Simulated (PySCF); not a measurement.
C₄H₉LiO, charge -1, doublet, at a GFN2-xTB geometry (such geometries of metal compounds can be far from the true shape) (a state made from the parent by changing its charge; the spin is typed, not shown lowest) (in this run its highest filled SCF level lies above zero, so its values depend strongly on the basis, on diffuse functions most of all); M06/6-31G (PySCF).

This input is right and runs as meant.

PySCF was given this input:
```python
from pyscf import gto, scf, dft

mol = gto.Mole()
mol.atom = '''
    Li    1.01914719    1.96511518    2.02962093
    O     0.42525215    0.81996935    0.84688519
    C    -0.02303407   -0.04441420   -0.04587211
    C     1.00456360   -1.18741221   -0.31372590
    C    -1.34933231   -0.72249792    0.41811336
    C    -0.31499227    0.63776187   -1.41829453
    H     0.63768630   -1.90422918   -1.05132520
    H     1.21056439   -1.71112513    0.61918768
    H     1.93793089   -0.75456600   -0.67220735
    H    -1.17747962   -1.23946630    1.36164377
    H    -1.72329582   -1.43791531   -0.31728280
    H    -2.10541501    0.04402891    0.58489126
    H     0.59923216    1.09708597   -1.79280002
    H    -1.05606975    1.42402205   -1.27815750
    H    -0.68584198   -0.07356057   -2.15921905
'''
mol.basis = '6-31g'
mol.charge = -1
mol.spin = 1
mol.verbose = 4
mol.build()

mf = dft.UKS(mol)
mf.xc = 'm06'
mf.kernel()
```

It converges to -240.40357 Eh.

Edit:
```diff
 mf = dft.UKS(mol)
-mf.xc = 'm06'
+mf.functional = 'm06'
 mf.kernel()
```

Task: What happens when this is run?

Result: The functional was set on a name that is no attribute, so the default LDA ran. The run ends without an error, but with the wrong result: -238.39062 Eh against -240.40357 Eh for the correct input (2.01 Eh). Signs: functional in use LDA,VWN in place of m06.

Edit:
```diff
+C    -0.02303407   -0.04441420   -0.04587211
```

Task: What happens when this is run?

Result: The line of atom 3 was pasted twice. The program stops before any SCF cycle: `RuntimeError: Ill geometry`.

Edit:
```diff
-    C    -0.02303407   -0.04441420   -0.04587211
+Cc    -0.02303407   -0.04441420   -0.04587211
```

Task: What happens when this is run?

Result: The element symbol of atom 3 was typed as Cc. The program stops before any SCF cycle: `RuntimeError: Unsupported atom symbol CC`.

Edit:
```diff
-    H    -1.17747962   -1.23946630    1.36164377
```

Task: What happens when this is run?

Result: The line of atom 10 (H) was lost. The program stops before any SCF cycle: `RuntimeError: Electron number 44 and spin 1 are not consistent`.
